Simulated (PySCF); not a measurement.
Intended: C3H2F3, charge +1, singlet, geometry from GFN2-xTB (a state made from the parent by changing its charge), CASSCF(4,3)/STO-3G run with PySCF.

The PySCF input:
```python
from pyscf import gto, scf, mcscf
import numpy

mol = gto.Mole()
mol.atom = '''
    C    -2.169091   -0.562998    0.411449
    C    -0.965196   -0.401904    0.165573
    C     0.438046    0.048542   -0.090629
    F     0.836936   -0.186381   -1.315296
    F     1.296310   -0.428246    0.775493
    F     0.293094    1.375722    0.094749
    H    -2.709544   -1.526049    0.418787
    H    -2.950075    0.174363    0.668341
'''
mol.basis = 'sto-3g'
mol.charge = 1
mol.spin = 0
mol.verbose = 3
mol.build()

mf = scf.RHF(mol)
mf.kernel()
mc = mcscf.CASSCF(mf, 33, 4)
mc.fix_spin_(ss=0.0)
mc.kernel()
occ = numpy.linalg.eigvalsh(mc.fcisolver.make_rdm1(mc.ci, mc.ncas, mc.nelecas))[::-1]
ss = mc.fcisolver.spin_square(mc.ci, mc.ncas, mc.nelecas)[0]
print('natural occupations', occ.round(4), ' <S^2>', round(ss, 4))
```

What the program printed (banner, timings and long lists left out):

```
converged SCF energy = -407.102959602764
Traceback (most recent call last):
  File "input.py", line 25, in <module>
  File "site-packages/pyscf/mcscf/mc1step.py", line 870, in kernel
  File "site-packages/pyscf/mcscf/casci.py", line 878, in check_sanity
AssertionError
```

What went wrong, and how is it mended?

The active space reaches past the basis. The run stops with an error: `AssertionError`. Mend: 3 orbitals.
```diff
 mf.kernel()
-mc = mcscf.CASSCF(mf, 33, 4)
+mc = mcscf.CASSCF(mf, 3, 4)
 mc.fix_spin_(ss=0.0)
```
The mended run converges to -407.12570 Eh.
